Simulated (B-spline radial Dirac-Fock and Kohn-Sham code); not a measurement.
# Core-level shifts of berkelium with charge state

Level of theory: relaxed Dirac-Fock hole states (ΔSCF) with Breit and QED corrections and a finite nucleus; an atomic code on a B-spline grid. Each ion is free and in its tabulated ground configuration. No correlation.

Reference: Bk⁶⁺, [Rn] 5f5, with K 131644.1 eV, L2 24466.5 eV, L3 19530.9 eV, N5 999.9 eV, O5 214.6 eV, Kα1 (K-L3) 112113.3 eV, Kβ1 (K-M3) 126561.2 eV, Lα1 (L3-M5) 15303.7 eV. Shifts from it, in eV (a dash: the subshell is empty, belongs to an open shell averaged over j, or its hole state is left out as unreliable):

| ion | configuration | K | L2 | L3 | N5 | O5 | Kα1 | Kβ1 | Lα1 |
| --- | --- | --- | --- | --- | --- | --- | --- | --- | --- |
| Bk⁷⁺ | [Rn] 5f4 | +22.3 | +22.7 | +22.9 | +22.9 | +20.6 | -0.58 | -1.03 | -0.41 |
| Bk⁸⁺ | [Xe] 4f14 5d10 5f6 6s2 6p3 | +33.7 | +32.0 | +31.8 | +30.4 | +30.9 | +1.87 | +3.16 | +1.11 |
| Bk⁹⁺ | [Xe] 4f14 5d10 5f6 6s2 6p2 | ? | ? | ? | ? | ? | ? | ? | ? |
| Bk¹⁰⁺ | [Xe] 4f14 5d10 5f5 6s2 6p2 | +77.7 | +76.1 | +75.8 | +73.8 | +71.0 | +1.94 | +3.22 | +1.07 |

Problem. Give the missing shifts for Bk⁹⁺.

Solution. K +53.3, L2 +51.3, L3 +50.9, N5 +49.0, O5 +48.8, Kα1 +2.39, Kβ1 +4.03, Lα1 +1.40 (eV).

Over this range K (1s) moves by +77.7 eV and Kα1 by +1.9 eV: a line is a difference of two levels that shift in the same direction.

Values without a named source are computed, but for edge energies of neutral atoms, which are taken from tables.
